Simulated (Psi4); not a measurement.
The aim was a calculation of AgCl, charge +1, doublet, geometry from GFN2-xTB (such geometries of metal compounds can be far from the true shape) (the multiplicity is a formal guess) (all electrons, no relativity) with M06-L/3-21G run with Psi4 1.11.

Psi4 was given this input:
```
memory 2 GB

molecule {
1 2
  Ag   -0.00000000   -0.00000000   -0.60768631
  Cl    0.00000000    0.00000000    1.68007392
units bohr
}

set basis 3-21g
set reference uks
set scf_type pk

energy('m06-l')
print_variables()
```

What the program printed (banner, timings and long lists left out):

```
   => Loading Basis Set <=

    Name: 3-21G
    Role: ORBITAL
    Keyword: BASIS

         ---------------------------------------------------------
                                   SCF
               by Justin Turney, Rob Parrish, Andy Simmonett
                          and Daniel G. A. Smith
                              UKS Reference
         ---------------------------------------------------------

  ==> Geometry <==

    Molecular point group: c2v
    Full point group: C_inf_v

    Geometry (in Bohr), charge = 1, multiplicity = 2:

       Center              X                  Y                   Z               Mass
    ------------   -----------------  -----------------  -----------------  -----------------
         AG           0.000000000000     0.000000000000    -0.563883318107   106.905091600000
         CL           0.000000000000     0.000000000000     1.723876911893    34.968852682000

  Running in c2v symmetry.

  Rotational constants: A = ************  B =      0.43651  C =      0.43651 [cm^-1]
  Rotational constants: A = ************  B =  13086.29756  C =  13086.29756 [MHz]
  Nuclear repulsion =  349.249886208573514

  Charge       = 1
  Multiplicity = 2
  Electrons    = 63
  Nalpha       = 32
  Nbeta        = 31

  ==> Algorithm <==

  SCF Algorithm Type is PK.
  DIIS enabled.
  MOM disabled.
  Fractional occupation disabled.
  Guess Type is SAD.
  Energy threshold   = 1.00e-06
  Density threshold  = 1.00e-06
  Integral threshold = 1.00e-12

  ==> Primary Basis <==

  Basis Set: 3-21G
    Blend: 3-21G
    Number of shells: 21
    Number of basis functions: 52
    Number of Cartesian functions: 52
    Spherical Harmonics?: false
    Max angular momentum: 2

  ==> DFT Potential <==

   => LibXC <=

    Version 7.1.2
    S. Lehtola, C. Steigemann, M. J. T. Oliveira, and M. A. L. Marques,  SoftwareX 7, 1–5 (2018) (10.1016/j.softx.2017.11.002)

   => Composite Functional: M06-L <=

    M06-L Meta-GGA XC Functional

    Y. Zhao and D. G. Truhlar, J. Chem. Phys. 125, 194101, 2006

    Deriv               =              1
    GGA                 =           TRUE
    Meta                =           TRUE

    Exchange Hybrid     =          FALSE
    MP2 Hybrid          =          FALSE

   => Exchange Functionals <=

    1.0000   XC_MGGA_X_M06_L

   => Correlation Functionals <=

    1.0000   XC_MGGA_C_M06_L

   => LibXC Density Thresholds  <==

    XC_MGGA_C_M06_L:  1.00E-12
    XC_MGGA_X_M06_L:  1.00E-15

   => Molecular Quadrature <=

[...]
   @Spin Contamination Metric:   5.452713891E-04
   @S^2 Expected:                7.500000000E-01
   @S^2 Observed:                7.505452714E-01
   @S   Expected:                5.000000000E-01
   @S   Observed:                5.000000000E-01

    Orbital Energies [Eh]
    ---------------------

    Alpha Occupied:

[...]
    Alpha Virtual:

[...]
    Beta Occupied:

[...]
       7B2    -0.521675

    Beta Virtual:

[...]
    Final Occupation by Irrep:
             A1    A2    B1    B2
    DOCC [    15,    2,    7,    7 ]
    SOCC [     1,    0,    0,    0 ]
    NA   [    16,    2,    7,    7 ]
    NB   [    15,    2,    7,    7 ]

  @UKS Final Energy: -5631.48367899723871

   => Energetics <=

    Nuclear Repulsion Energy =            349.2498862085735141
    One-Electron Energy =               -8452.4816134076063463
    Two-Electron Energy =                2646.2009025751244735
    DFT Exchange-Correlation Energy =    -174.4528543733297283
    Empirical Dispersion Energy =           0.0000000000000000
    VV10 Nonlocal Energy =                  0.0000000000000000
    Total Energy =                      -5631.4836789972387123

  UHF NO Occupations:
  HONO-2 :    7 B2 1.9999579
  HONO-1 :   15 A1 1.9998617
  HONO-0 :   16 A1 1.0000000
  LUNO+0 :   17 A1 0.0001383
  LUNO+1 :    8 B2 0.0000421
  LUNO+2 :    8 B1 0.0000421
  LUNO+3 :   18 A1 0.0000147

Computation Completed

Properties will be evaluated at   0.000000,   0.000000,   0.000000 [a0]

Properties computed using the SCF density matrix

 Multipole Moments:

 ------------------------------------------------------------------------------------
     Multipole            Electronic (a.u.)      Nuclear  (a.u.)        Total (a.u.)
 ------------------------------------------------------------------------------------

 L = 1.  Multiply by 2.5417464519 to convert [e a0] to [Debye]
 Dipole X            :          0.0000000            0.0000000            0.0000000
 Dipole Y            :          0.0000000            0.0000000            0.0000000
 Dipole Z            :         -3.4506283            2.8033916           -0.6472367
 Magnitude           :                                                    0.6472367

 ------------------------------------------------------------------------------------

  Variable Map:
  ----------------------------------------------------------------------------
[...]
  Array Variable Map:
  ----------------------------------------------------------------------------
[...]
[...]
```

Problem. Why isn't this the intended calculation, and what should change?

Solution. Units bohr was typed over coordinates in ångström. The run ends without an error, but with the wrong result: -5631.48368 Eh against -5633.75798 Eh for the correct input (2.27 Eh). Signs: nuclear repulsion 349.25 Eh in place of 184.82 Eh. Mend: drop the line.
```diff
-units bohr
 }
```
